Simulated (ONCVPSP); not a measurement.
**Plane-wave convergence, ONCV potential for Te (Z = 52)**

ONCVPSP 4.0.1 input, shortened (lines: element, Z, core and valence counts, functional; n l f; lmax; l rc ep ncon nbas qcut; lloc lpopt rc5 dvloc0; l nproj debl; icmod fcfact rcfact), PBE, scalar-relativistic:

```
  Te 52.00    9    2        4      upf
    1    0    2.00
    2    0    2.00
    2    1    6.00
    3    0    2.00
    3    1    6.00
    3    2   10.00
    4    0    2.00
    4    1    6.00
    4    2   10.00
    5    0    2.00
    5    1    4.00
    2
    0    1.90    0.00    5    8    3.10
    1    2.15    0.00    4    7    4.00
    2    1.95    0.19    5   10    5.70
    4    1    1.45    2.00
    0    2    0.80
    1    1    0.90
    2    1    3.50
    3    4.00    1.60
```

**Question.** For each optimised wave give the share of its norm inside rc, the residual kinetic energy above qcut (Ha) and the cutoffs (Ha) for errors of 10, 1, 0.1 and 0.01 mHa per electron.

**Answer.**

```json
{"wave": "5s", "norm inside rc": "0.442", "residual KE": "1.7e-02", "10 mHa": "5.5", "1 mHa": "22.5", "0.1 mHa": "35.5", "0.01 mHa": "42.1"}
{"wave": "s projector 2", "norm inside rc": "0.117", "residual KE": "1.1e-02", "10 mHa": "4.9", "1 mHa": "22.9", "0.1 mHa": "54.4", "0.01 mHa": "63.3"}
{"wave": "5p", "norm inside rc": "0.343", "residual KE": "4.5e-04", "10 mHa": "3.2", "1 mHa": "7.0", "0.1 mHa": "16.3", "0.01 mHa": "29.4"}
{"wave": "d projector 1", "norm inside rc": "0.060", "residual KE": "3.0e-03", "10 mHa": "13.1", "1 mHa": "40.9", "0.1 mHa": "95.0", "0.01 mHa": "105.5"}
```

The occupied waves need 22 Ha and 36 Ha for 1 and 0.1 mHa. Note: no bound ghost flagged; GHOST(+) flagged for s at 49.3 eV. Its largest configuration-test error is -482 meV.

The ONCVPSP run behind this took 5.7 s of wall time on one thread (processor not recorded).
